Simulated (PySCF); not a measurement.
Singlet and triplet states: B-XY, Y = H. Isolated molecules, 0 K electronic values unless said otherwise. Strings in code marks are SMILES.

Level of theory: PySCF 2.14.0 with PBE-D3(BJ)/def2-TZVPD // PBE0-D3(BJ)/def2-TZVPD. 

A: X = formyl, multiplicity 3 (`[BH-]C=O`)
B: X = chloro, multiplicity 3 (`Cl[BH-]`)
C: X = amino, multiplicity 3 (`N[BH-]`)
D: X = vinyl, multiplicity 3 (`[BH-]C=C`)
E: X = mercapto, multiplicity 3 (`[BH-]S`)
F: X = fluoro, multiplicity 3 (`[BH-]F`)

Problem. Pick the species with the highest highest occupied spin orbital.

Solution. F (3.33 eV); next is C (2.84 eV). Both energies lie above zero: in these anions the top electron is not bound at this level and is held only by the finite basis. The values, and possibly their order, depend on the basis and are not detachment energies.
